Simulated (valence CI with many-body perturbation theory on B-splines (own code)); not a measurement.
# Questions on Db XLI

Method: valence CI with perturbative core correlation (CI+MBPT): five valence electrons over a frozen Dirac-Fock core [Kr] 4d10 4f14, radial functions for each j: 11 s, 11 p, 10 d, 8 f, 5 g, 2 h, with the one-electron correlation potential Σ1, the two-electron term Σ2, the three-electron term Σ3, Breit, model QED; selected CI, second order for the rest, scaled by the run's own slope (own B-spline code, finite nucleus).

No measured spectrum was set against this ion. As an estimate, large intervals hold to a few tenths of a per cent, small ones and those within an open d or f shell to about a per cent. The list stops below the first excitations out of the core. The start configuration was taken from a lighter ion of the sequence.

Levels are named by their leading jj configuration (3d3/2^4 stands for four electrons in 3d with j = 3/2), which in mixed levels can hold well under half, so a name can repeat and another be missing.

Rates and lifetimes use the calculated energies. Strong lines usually hold to 10 to 20 %, long lifetimes can be off by a factor of two.

Problem. What is the ground level?

Solution. (5s^2 5p1/2^2 5p3/2) J=3/2, composition 49 % 5s2.5p3 2P° + 27 % 5s2.5p3 2D° + 24 % 5s2.5p3 4S°, g = 1.343.

Problem. Where does the other parity begin?

Solution. At (5s^2 5p1/2^2 5d3/2) J=3/2, 1180400 cm⁻¹.

Problem. Among levels below 2434100 cm⁻¹, which E1 lines absorb most strongly from the ground level?

Solution. to (5s 5p1/2^2 5p3/2^2) J=3/2 at 4.498 nm, f = 0.572; to (5s^2 5p1/2^2 5d5/2) J=5/2 at 6.824 nm, f = 0.562; to (5s 5p1/2^2 5p3/2^2) J=5/2 at 4.714 nm, f = 0.199.

Problem. How well does LS coupling describe the low levels?

Solution. Among the lowest 9 levels the leading LS term, summed over configurations, holds 63 % on average. For single configurations the figures are 62 % in LS and 98 % in jj coupling. Terms mix most in the J = 5/2 level at 1465300 cm⁻¹, where the leading one holds 35 %.

Problem. Name the longest-lived excited levels whose lifetime is computed, and their main decay.

Solution. (5s^2 5p1/2 5p3/2^2) J=5/2 at 1377000 cm⁻¹ lives 52.9 ns, mostly by E2 to (5s^2 5p1/2^2 5p3/2) J=3/2; (5s^2 5p1/2 5p3/2^2) J=1/2 at 1421000 cm⁻¹ lives 31.2 ns, mostly by M1 to (5s^2 5p1/2^2 5p3/2) J=3/2; (5s^2 5p1/2 5p3/2^2) J=3/2 at 1344400 cm⁻¹ lives 23.1 ns, mostly by M1 to (5s^2 5p1/2^2 5p3/2) J=3/2.

Problem. What is the ionisation energy?

Solution. 1519.3 eV.

Timing: the run behind this needed 1.9 min of wall time on one thread of AMD EPYC 7R43 (Zen 3). The host was shared with other jobs, which can slow a run.
